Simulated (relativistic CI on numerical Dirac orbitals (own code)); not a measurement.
Computed by Dirac-Coulomb-Breit CI, orbitals from a KLI potential per configuration, a model potential for QED, unscaled Slater integrals (own radial code, finite nucleus).

Configuration list (outside the closed core [Ar] 3d10): 4s2.4p6.4d10.4f, 4s2.4p6.4d9.4f2, 4s2.4p6.4d10.5s, 4s2.4p5.4d10.4f2, 4s2.4p6.4d10.5p, 4s2.4p6.4d9.4f.5s, 4s.4p6.4d10.4f2, 4s2.4p6.4d10.5d, 4s2.4p6.4d9.4f.5p, 4s2.4p6.4d10.5f, 4s2.4p6.4d10.5g, 4s2.4p5.4d10.4f.5s, 4s2.4p6.4d10.6s, 4s2.4p6.4d9.4f.5f, 4s2.4p6.4d10.6p, 4s2.4p6.4d10.6d, 4s2.4p6.4d10.6f, 4s.4p6.4d10.5s2, 4s2.4p5.4d10.4f.5d, 4s2.4p6.4d10.7s. Double excitations out of closed p, d and f shells are left out; levels of such configurations are missing from the list, as are those of other unlisted configurations, and high levels can miss mixing partners.

At this charge energies of transitions that change n are usually good to better than 1 %, and those within a shell (Δn = 0) to a few per cent.

Outline of the computed level scheme of Og LXXII. Lowest level of each configuration: 4s2.4p6.4d10.4f 2F°_5/2 at 0.000 eV; 4s2.4p6.4d9.4f2 4G_5/2 at 414.645 eV.

Some strong electric-dipole decays among the lowest 45 levels: 4s2.4p6.4d9.4f2 2D_3/2 → 4s2.4p6.4d10.4f 2F°_5/2 (3.4e+12 s⁻¹); 4s2.4p6.4d9.4f2 4G_5/2 → 4s2.4p6.4d10.4f 2F°_5/2 (2.5e+12 s⁻¹); 4s2.4p6.4d9.4f2 4G_9/2 → 4s2.4p6.4d10.4f 2F°_7/2 (2.5e+10 s⁻¹); 4s2.4p6.4d9.4f2 4F_5/2 → 4s2.4p6.4d10.4f 2F°_5/2 (2.1e+10 s⁻¹); 4s2.4p6.4d9.4f2 4P_3/2 → 4s2.4p6.4d10.4f 2F°_5/2 (2.0e+10 s⁻¹); 4s2.4p6.4d9.4f2 4F_3/2 → 4s2.4p6.4d10.4f 2F°_5/2 (1.9e+10 s⁻¹); 4s2.4p6.4d9.4f2 4G_7/2 → 4s2.4p6.4d10.4f 2F°_5/2 (1.6e+10 s⁻¹); 4s2.4p6.4d9.4f2 2D_5/2 → 4s2.4p6.4d10.4f 2F°_5/2 (1.6e+10 s⁻¹).

LS names give the leading component of a level, which can be under half, so a name can repeat, a term be missing and a line seem to break the LS rules.

Time and hardware: the calculation behind this took 1.6 s of wall time on one thread of Arm Neoverse V2. The host was shared, so the time is rough.
